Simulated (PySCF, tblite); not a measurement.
Parent: `[CH3:1][c:2]1[cH:3][cH:4][cH:5][c:6]([CH3:7])[p:8]1`, C7H9P.

Structures optimised with GFN2-xTB, isolated species. One conformer each, not checked by frequencies here.

```csv
coordinate of the parent,value
C1–C2,1.503 Å
C2–C3,1.382 Å
C3–C4,1.385 Å
C4–C5,1.385 Å
C5–C6,1.382 Å
C6–C7,1.503 Å
C6–P8,1.745 Å
C2–P8,1.745 Å
C1–C2–C3,119.1°
C1–C2–P8,117.1°
C3–C2–P8,123.9°
C2–C3–C4,124.1°
C3–C4–C5,122.9°
C4–C5–C6,124.1°
C5–C6–C7,119.1°
C5–C6–P8,123.9°
C7–C6–P8,117.1°
C2–P8–C6,101.3°
```

Problem. How does the shared frame change in `[CH3:1][c:2]1[cH:3][cH:4][cH:5][c:6]([CH:7]2[CH2:8][CH2:9]2)[p:10]1` with C5–C6–C7–C8 -145°, C9H11P? Atoms pair as C1 = C1, C2 = C2, C3 = C3, C4 = C4, C5 = C5, C6 = C6, P8 = P10 (parent first).

Solution. 
| parent | relative | value in the relative | change |
| --- | --- | --- | --- |
| C1–C2 | C1–C2 | 1.503 Å | 0.000 |
| C2–C3 | C2–C3 | 1.383 Å | +0.001 |
| C3–C4 | C3–C4 | 1.384 Å | -0.001 |
| C4–C5 | C4–C5 | 1.385 Å | 0.000 |
| C5–C6 | C5–C6 | 1.384 Å | +0.002 |
| C6–P8 | C6–P10 | 1.752 Å | +0.007 |
| C2–P8 | C2–P10 | 1.742 Å | -0.003 |
| C1–C2–C3 | C1–C2–C3 | 119.0° | -0.1 |
| C1–C2–P8 | C1–C2–P10 | 116.8° | -0.3 |
| C3–C2–P8 | C3–C2–P10 | 124.2° | +0.3 |
| C2–C3–C4 | C2–C3–C4 | 123.8° | -0.3 |
| C3–C4–C5 | C3–C4–C5 | 122.9° | 0.0 |
| C4–C5–C6 | C4–C5–C6 | 124.4° | +0.3 |
| C5–C6–P8 | C5–C6–P10 | 123.3° | -0.6 |
| C2–P8–C6 | C2–P10–C6 | 101.3° | 0.0 |

Of the parent's bonds, C6–P8 changes most (+0.007 Å). Bonds of the relative outside the shared frame: C6–C7 1.479, C7–C8 1.506, C8–C9 1.489, C7–C9 1.506 Å. Point group C2v → Cs.

Problem. How does the shared frame change in `[CH2:1]=[CH:2][c:3]1[cH:4][cH:5][cH:6][c:7]([CH3:8])[p:9]1` with C1–C2–C3–C4 5°, C8H9P? Atoms pair as C1 = C2, C2 = C3, C3 = C4, C4 = C5, C5 = C6, C6 = C7, C7 = C8, P8 = P9 (parent first).

Solution. 
```json
{"parent": "C1–C2", "relative": "C2–C3", "value in the relative": "1.457 Å", "change": "-0.046"}
{"parent": "C2–C3", "relative": "C3–C4", "value in the relative": "1.389 Å", "change": "+0.007"}
{"parent": "C3–C4", "relative": "C4–C5", "value in the relative": "1.382 Å", "change": "-0.003"}
{"parent": "C4–C5", "relative": "C5–C6", "value in the relative": "1.387 Å", "change": "+0.002"}
{"parent": "C5–C6", "relative": "C6–C7", "value in the relative": "1.382 Å", "change": "0.000"}
{"parent": "C6–C7", "relative": "C7–C8", "value in the relative": "1.503 Å", "change": "0.000"}
{"parent": "C6–P8", "relative": "C7–P9", "value in the relative": "1.744 Å", "change": "-0.001"}
{"parent": "C2–P8", "relative": "C3–P9", "value in the relative": "1.754 Å", "change": "+0.009"}
{"parent": "C1–C2–C3", "relative": "C2–C3–C4", "value in the relative": "122.5°", "change": "+3.4"}
{"parent": "C1–C2–P8", "relative": "C2–C3–P9", "value in the relative": "114.2°", "change": "-2.9"}
{"parent": "C3–C2–P8", "relative": "C4–C3–P9", "value in the relative": "123.3°", "change": "-0.6"}
{"parent": "C2–C3–C4", "relative": "C3–C4–C5", "value in the relative": "124.0°", "change": "-0.1"}
{"parent": "C3–C4–C5", "relative": "C4–C5–C6", "value in the relative": "123.3°", "change": "+0.4"}
{"parent": "C4–C5–C6", "relative": "C5–C6–C7", "value in the relative": "124.1°", "change": "0.0"}
{"parent": "C5–C6–C7", "relative": "C6–C7–C8", "value in the relative": "119.1°", "change": "0.0"}
{"parent": "C5–C6–P8", "relative": "C6–C7–P9", "value in the relative": "123.7°", "change": "-0.2"}
{"parent": "C7–C6–P8", "relative": "C8–C7–P9", "value in the relative": "117.2°", "change": "+0.1"}
{"parent": "C2–P8–C6", "relative": "C3–P9–C7", "value in the relative": "101.6°", "change": "+0.3"}
```

Of the parent's bonds, C1–C2 changes most (-0.046 Å). Bonds of the relative outside the shared frame: C1=C2 1.329 Å.

Problem. How does the shared frame change in `[CH3:1][c:2]1[cH:3][cH:4][cH:5][c:6]([SiH3:7])[p:8]1`, C6H9PSi? Atoms pair as C1 = C1, C2 = C2, C3 = C3, C4 = C4, C5 = C5, C6 = C6, P8 = P8 (parent first).

Solution. 
```json
{"parent": "C1–C2", "relative": "C1–C2", "value in the relative": "1.503 Å", "change": "0.000"}
{"parent": "C2–C3", "relative": "C2–C3", "value in the relative": "1.383 Å", "change": "+0.001"}
{"parent": "C3–C4", "relative": "C3–C4", "value in the relative": "1.384 Å", "change": "-0.001"}
{"parent": "C4–C5", "relative": "C4–C5", "value in the relative": "1.386 Å", "change": "+0.001"}
{"parent": "C5–C6", "relative": "C5–C6", "value in the relative": "1.383 Å", "change": "+0.001"}
{"parent": "C6–P8", "relative": "C6–P8", "value in the relative": "1.747 Å", "change": "+0.002"}
{"parent": "C2–P8", "relative": "C2–P8", "value in the relative": "1.746 Å", "change": "+0.001"}
{"parent": "C1–C2–C3", "relative": "C1–C2–C3", "value in the relative": "119.2°", "change": "+0.1"}
{"parent": "C1–C2–P8", "relative": "C1–C2–P8", "value in the relative": "117.4°", "change": "+0.3"}
{"parent": "C3–C2–P8", "relative": "C3–C2–P8", "value in the relative": "123.5°", "change": "-0.4"}
{"parent": "C2–C3–C4", "relative": "C2–C3–C4", "value in the relative": "124.1°", "change": "0.0"}
{"parent": "C3–C4–C5", "relative": "C3–C4–C5", "value in the relative": "123.0°", "change": "+0.1"}
{"parent": "C4–C5–C6", "relative": "C4–C5–C6", "value in the relative": "124.5°", "change": "+0.4"}
{"parent": "C5–C6–P8", "relative": "C5–C6–P8", "value in the relative": "123.0°", "change": "-0.9"}
{"parent": "C2–P8–C6", "relative": "C2–P8–C6", "value in the relative": "102.0°", "change": "+0.7"}
```

No shared bond changes by more than 0.004 Å. Bonds of the relative outside the shared frame: C6–Si7 1.894 Å.

Problem. How does the shared frame change in `[CH3:1][c:2]1[cH:3][cH:4][cH:5][c:6]([C:7]([F:8])([F:9])[F:10])[p:11]1`, C7H6F3P? Atoms pair as C1 = C1, C2 = C2, C3 = C3, C4 = C4, C5 = C5, C6 = C6, C7 = C7, P8 = P11 (parent first).

Solution. 
```tsv
parent	relative	value in the relative	change
C1–C2	C1–C2	1.501 Å	-0.002
C2–C3	C2–C3	1.383 Å	+0.001
C3–C4	C3–C4	1.386 Å	+0.001
C4–C5	C4–C5	1.383 Å	-0.002
C5–C6	C5–C6	1.384 Å	+0.002
C6–C7	C6–C7	1.495 Å	-0.008
C6–P8	C6–P11	1.742 Å	-0.003
C2–P8	C2–P11	1.748 Å	+0.003
C1–C2–C3	C1–C2–C3	119.0°	-0.1
C1–C2–P8	C1–C2–P11	116.6°	-0.5
C3–C2–P8	C3–C2–P11	124.4°	+0.5
C2–C3–C4	C2–C3–C4	124.7°	+0.6
C3–C4–C5	C3–C4–C5	122.5°	-0.4
C4–C5–C6	C4–C5–C6	122.4°	-1.7
C5–C6–C7	C5–C6–C7	117.5°	-1.6
C5–C6–P8	C5–C6–P11	126.7°	+2.8
C7–C6–P8	C7–C6–P11	115.8°	-1.3
C2–P8–C6	C2–P11–C6	99.3°	-2.0
```

Of the parent's bonds, C6–C7 changes most (-0.008 Å). Bonds of the relative outside the shared frame: C7–F8 1.347, C7–F9 1.347, C7–F10 1.343 Å.

All values are computed, not measured.

Time and hardware: 3 of the runs behind this (inputs of 17 to 21 atoms) took 28 s to 2 min of wall time each, on one thread (processor not recorded).
